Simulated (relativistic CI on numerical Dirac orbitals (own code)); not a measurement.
# Energy levels of Ds⁵⁵⁺

Calculated at this level of theory: Dirac-Coulomb-Breit CI, KLI orbitals optimised for each configuration, a model potential for QED, unscaled Slater integrals (own radial code, finite nucleus).

Configurations in the expansion (outside the closed core [Ar] 3d10): 4s²4p⁶4d¹⁰4f⁹, 4s²4p⁶4d⁹4f¹⁰, 4s²4p⁶4d⁸4f¹¹, 4s²4p⁶4d¹⁰4f⁸5s, 4s²4p⁵4d¹⁰4f¹⁰, 4s²4p⁶4d¹⁰4f⁷5s², 4s²4p⁶4d¹⁰4f⁸5p, 4s²4p⁶4d¹⁰4f⁸5d, 4s4p⁶4d¹⁰4f¹⁰, 4p⁶4d¹⁰4f¹¹, 4s4p⁵4d¹⁰4f¹¹, 4p⁶4d¹⁰4f⁹5s². Levels of other configurations are missing.

The lowest level is 4s²4p⁶4d¹⁰4f⁹ ⁴I°15/2, with 39 % of that term; Hund's rules for 4s²4p⁶4d¹⁰4f⁹ give ⁶H° with J = 15/2, of which the calculation keeps J, while another term leads.

| No. | Configuration | Term | J | E (cm⁻¹) | % | Landé g | jj configuration (%) |
| --- | --- | --- | --- | --- | --- | --- | --- |
| 1 | 4s²4p⁶4d¹⁰4f⁹ | ⁴I° | 15/2 | 0 | 39 | 1.171 | 4f7/2^3 (97) |
| 2 | 4s²4p⁶4d¹⁰4f⁹ | ⁴F° | 9/2 | 40462 | 34 | 1.180 | 4f7/2^3 (97) |
| 3 | 4s²4p⁶4d¹⁰4f⁹ | ⁴G° | 11/2 | 58512 | 39 | 1.184 | 4f7/2^3 (95) |
| 4 | 4s²4p⁶4d¹⁰4f⁹ | ²P° | 3/2 | 74574 | 28 | 1.162 | 4f7/2^3 (98) |
| 5 | 4s²4p⁶4d¹⁰4f⁹ | ²D° | 5/2 | 130325 | 29 | 1.138 | 4f7/2^3 (94) |
| 6 | 4s²4p⁶4d¹⁰4f⁹ | ²F° | 7/2 | 156803 | 31 | 1.166 | 4f7/2^3 (89) |
| 7 | 4s²4p⁶4d¹⁰4f⁹ | ⁶H° | 13/2 | 266643 | 50 | 1.174 | 4f5/2^5 4f7/2^4 (97) |
| 8 | 4s²4p⁶4d¹⁰4f⁹ | ⁶H° | 15/2 | 276476 | 41 | 1.117 | 4f5/2^5 4f7/2^4 (95) |
| 9 | 4s²4p⁶4d¹⁰4f⁹ | ⁶F° | 11/2 | 296320 | 38 | 1.281 | 4f5/2^5 4f7/2^4 (96) |
| 10 | 4s²4p⁶4d¹⁰4f⁹ | ⁴F° | 7/2 | 301256 | 34 | 1.112 | 4f5/2^5 4f7/2^4 (98) |
| 11 | 4s²4p⁶4d¹⁰4f⁹ | ⁶F° | 9/2 | 306618 | 25 | 1.145 | 4f5/2^5 4f7/2^4 (96) |
| 12 | 4s²4p⁶4d¹⁰4f⁹ | ⁴K° | 17/2 | 313570 | 46 | 1.099 | 4f5/2^5 4f7/2^4 (100) |
| 13 | 4s²4p⁶4d¹⁰4f⁹ | ⁴M° | 21/2 | 321477 | 52 | 1.079 | 4f5/2^5 4f7/2^4 (99) |
| 14 | 4s²4p⁶4d¹⁰4f⁹ | ⁴D° | 1/2 | 323680 | 53 | 0.300 | 4f5/2^5 4f7/2^4 (98) |
| 15 | 4s²4p⁶4d¹⁰4f⁹ | ⁴L° | 19/2 | 323963 | 48 | 1.088 | 4f5/2^5 4f7/2^4 (99) |
| 16 | 4s²4p⁶4d¹⁰4f⁹ | ⁴D° | 5/2 | 331302 | 43 | 1.296 | 4f5/2^5 4f7/2^4 (97) |
| 17 | 4s²4p⁶4d¹⁰4f⁹ | ⁴H° | 13/2 | 350190 | 33 | 1.083 | 4f5/2^5 4f7/2^4 (98) |
| 18 | 4s²4p⁶4d¹⁰4f⁹ | ²I° | 11/2 | 354679 | 25 | 1.074 | 4f5/2^5 4f7/2^4 (94) |
| 19 | 4s²4p⁶4d¹⁰4f⁹ | ²H° | 9/2 | 357652 | 26 | 1.060 | 4f5/2^5 4f7/2^4 (95) |
| 20 | 4s²4p⁶4d¹⁰4f⁹ | ⁴G° | 5/2 | 366556 | 26 | 1.065 | 4f5/2^5 4f7/2^4 (94) |
| 21 | 4s²4p⁶4d¹⁰4f⁹ | ⁴P° | 3/2 | 370490 | 31 | 1.333 | 4f5/2^5 4f7/2^4 (98) |
| 22 | 4s²4p⁶4d¹⁰4f⁹ | ²K° | 15/2 | 372401 | 43 | 1.054 | 4f5/2^5 4f7/2^4 (98) |
| 23 | 4s²4p⁶4d¹⁰4f⁹ | ²F° | 7/2 | 381228 | 33 | 1.203 | 4f5/2^5 4f7/2^4 (92) |
| 24 | 4s²4p⁶4d¹⁰4f⁹ | ²H° | 9/2 | 381400 | 38 | 0.990 | 4f5/2^5 4f7/2^4 (98) |
| 25 | 4s²4p⁶4d¹⁰4f⁹ | ²D° | 3/2 | 389888 | 38 | 0.900 | 4f5/2^5 4f7/2^4 (97) |
| 26 | 4s²4p⁶4d¹⁰4f⁹ | ²F° | 5/2 | 391396 | 34 | 0.969 | 4f5/2^5 4f7/2^4 (97) |
| 27 | 4s²4p⁶4d¹⁰4f⁹ | ⁴G° | 7/2 | 400108 | 27 | 1.135 | 4f5/2^5 4f7/2^4 (94) |
| 28 | 4s²4p⁶4d¹⁰4f⁹ | ²H° | 11/2 | 404443 | 37 | 1.077 | 4f5/2^5 4f7/2^4 (94) |
| 29 | 4s²4p⁶4d¹⁰4f⁹ | ²I° | 13/2 | 411534 | 42 | 1.053 | 4f5/2^5 4f7/2^4 (97) |
| 30 | 4s²4p⁶4d¹⁰4f⁹ | ²L° | 17/2 | 444354 | 45 | 1.058 | 4f5/2^5 4f7/2^4 (93) |
| 31 | 4s²4p⁶4d¹⁰4f⁹ | ²G° | 7/2 | 453003 | 26 | 1.035 | 4f5/2^5 4f7/2^4 (87) |
| 32 | 4s²4p⁶4d¹⁰4f⁹ | ²H° | 11/2 | 457135 | 33 | 1.064 | 4f5/2^5 4f7/2^4 (93) |
| 33 | 4s²4p⁶4d¹⁰4f⁹ | ²I° | 13/2 | 461133 | 29 | 1.040 | 4f5/2^5 4f7/2^4 (94) |
| 34 | 4s²4p⁶4d¹⁰4f⁹ | ⁴G° | 9/2 | 467501 | 39 | 1.130 | 4f5/2^5 4f7/2^4 (95) |
| 35 | 4s²4p⁶4d¹⁰4f⁹ | ²K° | 15/2 | 480073 | 40 | 1.069 | 4f5/2^5 4f7/2^4 (94) |
| 36 | 4s²4p⁶4d¹⁰4f⁹ | ²H° | 9/2 | 484997 | 38 | 0.997 | 4f5/2^5 4f7/2^4 (93) |
| 37 | 4s²4p⁶4d¹⁰4f⁹ | ⁴F° | 7/2 | 489418 | 29 | 1.149 | 4f5/2^5 4f7/2^4 (92) |
| 38 | 4s²4p⁶4d¹⁰4f⁹ | ⁴D° | 5/2 | 490790 | 33 | 1.266 | 4f5/2^5 4f7/2^4 (91) |
| 39 | 4s²4p⁶4d¹⁰4f⁹ | ⁴P° | 3/2 | 494196 | 24 | 1.269 | 4f5/2^5 4f7/2^4 (97) |
| 40 | 4s²4p⁶4d¹⁰4f⁹ | ²F° | 5/2 | 498192 | 35 | 0.972 | 4f5/2^5 4f7/2^4 (88) |
| 41 | 4s²4p⁶4d¹⁰4f⁹ | ²I° | 11/2 | 517248 | 31 | 1.046 | 4f5/2^5 4f7/2^4 (92) |
| 42 | 4s²4p⁶4d¹⁰4f⁹ | ²I° | 13/2 | 530345 | 45 | 1.062 | 4f5/2^5 4f7/2^4 (96) |
| 43 | 4s²4p⁶4d¹⁰4f⁹ | ²P° | 3/2 | 532916 | 21 | 1.178 | 4f5/2^5 4f7/2^4 (87) |
| 44 | 4s²4p⁶4d¹⁰4f⁹ | ²P° | 1/2 | 551469 | 55 | 0.400 | 4f5/2^5 4f7/2^4 (92) |
| 45 | 4s²4p⁶4d¹⁰4f⁹ | ⁶H° | 11/2 | 556167 | 54 | 1.171 | 4f5/2^4 4f7/2^5 (95) |

Energies count from the lowest computed level; ° marks odd parity. Filled j subshells are mostly left out of the jj labels.

The mean weight of the leading LS term, summed over parents, in these 45 levels is 36 %, and that of the leading jj configuration (from the same eigenvectors) 95 %, so jj coupling describes them better and the LS labels are nominal.

At this charge energies of transitions that change n are usually good to better than 1 %, and those within a shell (Δn = 0) to a few per cent.

LS names give the leading component of a level, which can be under half, so a name can repeat, a term be missing and a line seem to break the LS rules.

Timing: the calculation behind this took 8.9 s on one thread (processor not recorded).
